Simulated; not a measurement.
Results of a calculation; reference values are marked as such.
Species: P3+. Configuration: [Ne] 3s2. Code: a radial shooting solver on a logarithmic mesh with Libxc functionals. Model: non-relativistic Kohn-Sham, exchange-only B88, spin-polarised, spherical densities, point nucleus.

Radial electron density D(r) = 4 pi r^2 rho(r):

```
   r/bohr * D(r) (the largest magnitude, 17, reaches the edge; | marks zero)
 0.003761 |*
  0.00424 |*
 0.004781 | *
  0.00539 | *
 0.006078 |  *
 0.006853 |  *
 0.007665 |   *
 0.008642 |    *
 0.009744 |     *
  0.01099 |       *
  0.01239 |        *
  0.01397 |          *
  0.01575 |             *
  0.01775 |               *
  0.02002 |                   *
  0.02257 |                      *
  0.02545 |                          *
  0.02869 |                              *
  0.03209 |                                  *
  0.03618 |                                       *
   0.0408 |                                           *
    0.046 |                                               *
  0.05186 |                                                  *
  0.05848 |                                                     *
  0.06593 |                                                      *
  0.07434 |                                                      *
  0.08382 |                                                     *
   0.0945 |                                                  *
   0.1066 |                                              *
   0.1201 |                                          *
   0.1355 |                                      *
   0.1515 |                                    *
   0.1708 |                                  *
   0.1926 |                                  *
   0.2172 |                                    *
   0.2448 |                                        *
   0.2761 |                                            *
   0.3113 |                                                *
   0.3509 |                                                  *
   0.3957 |                                                  *
   0.4461 |                                               *
    0.503 |                                          *
   0.5672 |                                  *
   0.6395 |                          *
   0.7153 |                   *
   0.8064 |             *
   0.9093 |         *
    1.025 |      *
    1.156 |     *
    1.303 |    *
    1.469 |    *
    1.657 |    *
    1.868 |   *
    2.106 |  *
    2.375 | *
    2.677 |*
    2.995 *
    3.377 *
    3.807 *
    4.293 *
     4.84 *
    5.457 *
```

D(r) has 2 maxima, at r = 0.0703, 0.371 bohr, and minima at 0.179 bohr, inside which lie 2.19 electrons.

The calculation behind this took 0.07 s of wall time on one thread (processor not recorded).
